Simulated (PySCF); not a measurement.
Telling isomers of C$_{6}$H$_{7}$ClP$_{2}$ apart by NMR

- σ from GIAO-PBE0/pcSseg-1
- structure optimised with GFN2-xTB
- run in PySCF
- single conformer, no solvent, equivalent nuclei averaged, relativity neglected

Referencing at the same level of theory: $^{1}$H, $^{13}$C against TMS. Splittings of carbon signals by F and P are missing where no couplings were computed. Where no couplings were computed, multiplicities follow the n + 1 count of equivalent neighbours, and m marks all less simple cases (inequivalent or close neighbours, rings, F or P nearby). Shifts are as computed. Against solution values, carbons near 30 ppm lie about +3 ppm off and those near 130 ppm about +5 ppm; carbons on Cl a further +6 ppm. Of 1211 compounds with measured shifts, 218 miss one by over three times the rms of a fit or turn the order of signals round; such compounds aren't used in these exercises. Carbons bonded to Cl come out too deshielded.

(1) Tabulate the signals of `Cc1cpc(Cl)c(C)p1`, `Cc1cpc(Cl)pc1C` and their relative energies.

(2) What is the quickest way to tell Cc1cpc(Cl)c(C)p1 from Cc1cpc(Cl)pc1C?

Answers

(1) 
| SMILES | carbon types | δC | δH | E rel. (kcal/mol) |
| --- | --- | --- | --- | --- |
| Cc1cpc(Cl)c(C)p1 | 3×C 1×CH 2×CH3 | 182.2, 179.2, 178.6, 169.0, 29.1, 28.3 | 9.30 (m, 1H), 2.98 (m, 3H), 2.90 (m, 3H) | 0.0 |
| Cc1cpc(Cl)pc1C | 3×C 1×CH 2×CH3 | 220.5, 179.5, 167.3, 145.7, 28.2, 28.1 | 9.00 (m, 1H), 2.77 (m, 3H), 2.58 (s, 3H) | 0.5 |

Energies are electronic energies at PBE0/pcSseg-1 on these geometries, without zero-point or thermal terms, each for the one conformer computed, which needn't be the lowest.

(2) Both give the same number of carbon signals, with the same numbers of each carbon type, so the positions decide. The first has a substituted aromatic carbon (C) at 182.2 ppm, the second an aromatic carbon bearing chlorine (C) at 220.5 ppm.

Cost: of two timed runs behind this (PBE0/pcSseg-1 NMR shielding; inputs of 16 atoms), the shorter took 36 s of wall time and the longer 2.1 min, on one thread of Arm Neoverse V2 (where recorded). Some hosts were shared with other jobs.
